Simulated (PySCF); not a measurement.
These compounds are isomers of formula C5H9FO2Si.

A. `O=C/C=C(\CCF)[SiH2]O`
B. `InChI=1S/C5H9FO2Si/c6-4-1-5(8-9)3-7-2-4/h1,4H,2-3H2,9H3/t4-/m0/s1`
C. `InChI=1S/C5H9FO2Si/c1-5(7)4-9-8-3-2-6/h2-3H,4,9H2,1H3/b3-2+`
D. SMILES C/C(=C/C=O)O[SiH2]CF
E. SMILES C=C(C)[SiH2][C@H](F)C(=O)O

Spectrum 1. 1H NMR (500 MHz, computed): δ 6.50 (br s, 1H), 6.49 (br s, 1H), 6.33 (br s, 1H), 5.49 (m, 1H), 4.58 (m, 1H), 4.51 (m, 1H), 2.01 (s, 3H). 13C{1H} NMR (computed): δ 179.6 (C), 143.3 (C), 141.9 (CH2), 86.9 (CH), 28.0 (CH3).

Spectrum 2. 1H NMR (500 MHz, computed): δ 7.15 (m, 1H), 7.09 (m, 1H), 4.97 (t, 2H), 2.72 (t, 2H), 2.17 (s, 3H). 13C{1H} NMR (computed): δ 208.1 (C), 147.7 (CH), 141.6 (CH), 38.0 (CH2), 33.9 (CH3).

Spectrum 3. 1H NMR (500 MHz, computed): δ 10.46 (d, 1H), 6.47 (d, 1H), 5.10 (s, 2H), 4.99 (m, 2H), 3.23 (m, 2H), 2.15 (br s, 1H). 13C{1H} NMR (computed): δ 191.6 (CH), 174.0 (C), 145.8 (CH), 93.6 (CH2), 35.1 (CH2).

Spectrum 4. 1H NMR (500 MHz, computed): δ 5.69 (m, 1H), 5.50 (m, 1H), 5.02 (s, 3H), 4.30 (m, 1H), 4.21 (m, 1H), 4.16 (m, 1H), 3.40 (m, 1H). 13C{1H} NMR (computed): δ 157.4 (C), 112.8 (CH), 87.0 (CH), 70.7 (CH2), 66.8 (CH2).

Spectrum 5. 1H NMR (500 MHz, computed): δ 10.20 (d, 1H), 5.40 (d, 1H), 5.28 (m, 2H), 5.26 (m, 2H), 2.18 (s, 3H). 13C{1H} NMR (computed): δ 191.0 (CH), 172.7 (C), 119.2 (CH), 76.4 (CH2), 23.4 (CH3).

Calculated, not measured (PySCF 2.14.0 with density-fitted response routines): GFN2-xTB structure, shieldings: GIAO PBE0/pcSseg-1. Non-relativistic Hamiltonian, one conformer, no solvent model, averaged over atoms made equivalent by symmetry, fast rotation or ring inversion.

Chemical shifts δ = σref − σ; TMS for 1H and 13C, all at this level. Splittings of carbon signals by F and P are missing where no couplings were computed. Where no couplings were computed, multiplicities follow the n + 1 count of equivalent neighbours, and m marks all less simple cases (inequivalent or close neighbours, rings, F or P nearby). Acid and N–H amide carbonyl carbons lie up to 10 ppm further downfield in solution (hydrogen bonding). Shifts are as computed. Against solution values, carbons near 30 ppm lie about +3 ppm off and those near 130 ppm about +5 ppm. Of 1211 compounds with measured shifts, 218 miss one by over three times the rms of a fit or turn the order of signals round; such compounds aren't used in these exercises. OH and NH positions are gas-phase values without hydrogen bonding to other molecules.

Task: Match each spectrum to its structure.

Result: 1–E, 2–C, 3–A, 4–B, 5–D.

- Spectrum 1 (E): 5 13C signals; δC 179.6 is a carboxylic acid carbon; δC 143.3 is a fully substituted alkene carbon.
- Spectrum 2 (C): 5 13C signals; δC 208.1 is a ketone carbonyl carbon; δC 141.6 is an alkene carbon bearing oxygen.
- Spectrum 3 (A): 5 13C signals; δC 191.6 is an aldehyde carbonyl carbon; δC 174.0 is a β carbon of a C=C–C=O unit.
- Spectrum 4 (B): 5 13C signals; δC 157.4 is an alkene carbon bearing oxygen; δC 112.8 is a β carbon of an enol-ether or enamine type C=C.
- Spectrum 5 (D): 5 13C signals; δC 191.0 is an aldehyde carbonyl carbon; δC 172.7 is an alkene carbon bearing oxygen.

Run times: 5 timed runs behind this (PBE0/pcSseg-1 NMR shielding; inputs of 18 atoms) needed 34 to 73 s of wall time each (median 38 s), on one thread of various Arm Neoverse processors. The hosts were shared, so the times are rough.
